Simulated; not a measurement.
The gradient vanishes at this geometry of CH7ClSi2 (drawn as C[SiH2][SiH2]Cl).

```xyz
11

C     -1.5892    -0.7064    -0.0418
Si    -0.4326     0.7554    -0.2914
Si     1.8150     0.2172     0.2223
Cl     1.9463    -1.7766     0.8270
H     -1.5677    -1.0504     0.9935
H     -2.6147    -0.4227    -0.2876
H     -1.3035    -1.5448    -0.6792
H     -0.4809     1.2239    -1.7013
H     -0.8392     1.8955     0.5715
H      2.3528     1.0379     1.3326
H      2.7138     0.3706    -0.9458
```
Charge 0, spin multiplicity 1.

Q: Minimum or saddle, according to B3LYP (VWN5)/def2-TZVP, restricted?

A: First-order saddle, 54i cm⁻¹. Harmonic wavenumbers (cm⁻¹): 54i, 94, 150, 214, 373, 396, 499, 521, 639, 675, 703, 716 (the lowest ones). The lowest imaginary mode moves mainly H9, H8, H7, H5, H10. Stepping along it and relaxing lowers the energy by 0.94 kcal/mol: the bonds are kept (that point against this one: another conformation, C–Si–Si–Cl torsions 57° against 0°), and the point group is then C1 (minimum).
